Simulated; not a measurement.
The selenium ion Se4+, configuration [Ne] 3s2 3p5.75 3d10 4s2 4d0.25 (fractional occupations, a model configuration).

Method: scalar-relativistic Kohn-Sham, PBE, spin-unpolarised, spherical densities, finite nucleus; Fermi nuclear charge, rms radius 4.14 fm; computed with a radial shooting solver on a logarithmic mesh with Libxc functionals.

Energy parts (hartree):
total: -2424.49124
kinetic: 2474.18154
electron-nucleus: -5784.14271
Hartree: 971.60657
exchange-correlation: -86.13664

Orbitals (lengths in bohr, moments of r in powers of bohr; <r^-3> diverges for s and p1/2; r(90%) holds 90 % of the orbital's charge):
orbital  occ.  eigenvalue (hartree)  <r^-3>      <r>   <1/r>  r(90%)
1s          2             -461.7225       -  0.04408   34.56  0.0788
2s          2             -61.16570       -   0.1959   7.634   0.303
2p          6             -54.06085    1228   0.1711   7.476   0.279
3s          2              -9.89585       -   0.5723   2.495   0.852
3p       5.75              -7.66827   175.5   0.5866   2.345   0.896
3d         10              -3.98570   20.43   0.6179   2.057    1.02
4s          2              -2.32591       -    1.573  0.8464    2.28
4d       0.25              -1.10823   1.776    2.353  0.5530    3.50

The highest occupied level is 4d at -30.157 eV. Summed over all electrons, <r^2> = 15.27 bohr^2, which gives a Langevin (diamagnetic) susceptibility term of -12.1 x 10^-6 cm^3/mol.

The calculation behind this took 0.09 s on one thread (processor not recorded).
